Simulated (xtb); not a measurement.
BI₃, singlet, from a rough starting geometry.

xtb was given this input:
```
$ xtb mol.xyz --gfn 2 --opt vtight --json

# file mol.xyz
4

B     -0.01709882     0.02959422    -0.01013673
I      1.98539677    -0.35041348    -0.57226063
I     -0.74793692    -0.87299471     1.78297392
I     -1.30689285     1.26596238    -1.18239887
```

Q: Predict the HOMO-LUMO gap from GFN2-xTB run with xtb 6.7.1.

A: 3.42 eV

Q: What is the computed dipole moment (GFN2-xTB)?

A: 0.02 D, which is zero but for a slight distortion left by the optimisation: trigonal planar BI₃ has no dipole moment by symmetry.

Q: Predict the total energy at the end of the optimisation from GFN2-xTB.

A: -12.7507 Eh
